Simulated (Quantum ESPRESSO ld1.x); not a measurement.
Values are calculated unless marked as measured or tabulated.
Question: Species: Md71+. Configuration: [Ar] 3d10 4s2. Code: ld1.x of Quantum ESPRESSO 7.5. Model: Dirac Kohn-Sham, relativistic LDA (MacDonald-Vosko exchange, VWN5 correlation), spin-unpolarised, spherical densities, point nucleus.

Spin-orbit splittings of the eigenvalues, e(l+1/2) - e(l-1/2), with zeta = 2 splitting/(2l+1) and mean radii in bohr:

| shell | occ. | splitting (eV) | zeta (eV) | <r> j=l-1/2 | <r> j=l+1/2 |
|---|---|---|---|---|---|
| 2p | 6 | 6096 | 4064 | 0.03889 | 0.05030 |
| 3p | 6 | ? | ? | 0.1169 | 0.1359 |
| 3d | 10 | 295.1 | 118.0 | 0.1161 | 0.1215 |
| 4p | 0 | 542.3 | 361.5 | 0.2414 | 0.2677 |

Estimate the 3p splitting.

Answer: 1507 eV (zeta = 1005 eV).

Time and hardware: the calculation behind this took 0.7 s of wall time on one thread of Intel Xeon at 2.6 GHz. The host was shared with other jobs, which can slow a run.
